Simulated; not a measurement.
Species: Lr+. Configuration: [Rn] 5f14 7s2 (the NIST ground configuration). Calculated with a radial shooting solver on a logarithmic mesh with Libxc functionals: scalar-relativistic Kohn-Sham, PBEsol, spin-polarised, spherical densities, finite nucleus; Fermi nuclear charge, rms radius 5.95 fm (estimated from 0.836 A^(1/3) + 0.57 fm).

Normalised radial functions P(r) = r R(r), r in bohr:

r	6p	5f	7s
0.0007831	0.0024	0.0000	0.0288
0.000919	0.0031	0.0000	0.0315
0.001078	0.0040	0.0000	0.0343
0.001255	0.0050	0.0000	0.0370
0.001473	0.0064	0.0000	0.0399
0.001729	0.0082	0.0000	0.0427
0.002013	0.0104	0.0000	0.0453
0.002362	0.0132	0.0000	0.0477
0.002772	0.0169	0.0000	0.0497
0.003253	0.0214	0.0000	0.0511
0.003787	0.0267	0.0000	0.0516
0.004444	0.0337	0.0000	0.0510
0.005215	0.0423	0.0000	0.0490
0.006071	0.0521	0.0000	0.0453
0.007124	0.0645	0.0001	0.0394
0.00836	0.0790	0.0002	0.0311
0.009811	0.0956	0.0003	0.0201
0.01142	0.1131	0.0005	0.0073
0.0134	0.1325	0.0008	-0.0085
0.01573	0.1518	0.0014	-0.0258
0.01831	0.1681	0.0024	-0.0425
0.02149	0.1803	0.0042	-0.0585
0.02522	0.1839	0.0071	-0.0703
0.02959	0.1744	0.0120	-0.0749
0.03445	0.1495	0.0194	-0.0699
0.04043	0.1033	0.0315	-0.0527
0.04744	0.0365	0.0501	-0.0232
0.05523	-0.0422	0.0762	0.0138
0.06481	-0.1305	0.1154	0.0556
0.07606	-0.2068	0.1692	0.0899
0.08925	-0.2481	0.2390	0.1045
0.1039	-0.2348	0.3190	0.0905
0.1219	-0.1535	0.4118	0.0438
0.1431	-0.0106	0.5011	-0.0267
0.1666	0.1512	0.5655	-0.0951
0.1955	0.2941	0.5884	-0.1395
0.2294	0.3462	0.5411	-0.1293
0.2692	0.2649	0.4062	-0.0574
0.3134	0.0696	0.1948	0.0485
0.3678	-0.1981	-0.0974	0.1542
0.4316	-0.4244	-0.4221	0.2010
0.5024	-0.5038	-0.7121	0.1597
0.5896	-0.3898	-0.9469	0.0323
0.6919	-0.0950	-1.0742	-0.1333
0.812	0.2890	-1.0870	-0.2679
0.9453	0.6306	-1.0104	-0.3143
1.109	0.8765	-0.8689	-0.2536
1.302	0.9649	-0.6993	-0.0937
1.515	0.9118	-0.5381	0.1128
1.778	0.7558	-0.3859	0.3368
2.087	0.5553	-0.2612	0.5196
2.449	0.3624	-0.1664	0.6286
2.851	0.2157	-0.1022	0.6525
3.346	0.1097	-0.0569	0.5994
3.926	0.0478	-0.0289	0.4862
4.571	0.0184	-0.0137	0.3533
5.364	0.0055	-0.0055	0.2215
6.295	0.0013	-0.0019	0.1202
7.387	0.0002	-0.0005	0.0552
8.6	0.0000	-0.0001	0.0220
10.09	0.0000	0.0000	0.0068

6p: eigenvalue -37.871 eV, 4 radial nodes at r = 0.0510, 0.145, 0.327, 0.721 bohr, <r> = 1.50 bohr, 90 % of the charge inside 2.18 bohr. 5f: eigenvalue -19.809 eV, 1 radial node at r = 0.350 bohr, <r> = 0.990 bohr, 90 % of the charge inside 1.57 bohr. 7s: eigenvalue -11.490 eV, 6 radial nodes at r = 0.0123, 0.0523, 0.135, 0.293, 0.609, 1.40 bohr, <r> = 3.17 bohr, 90 % of the charge inside 4.59 bohr.

The run behind this took 0.48 s of wall time on one thread (processor not recorded).
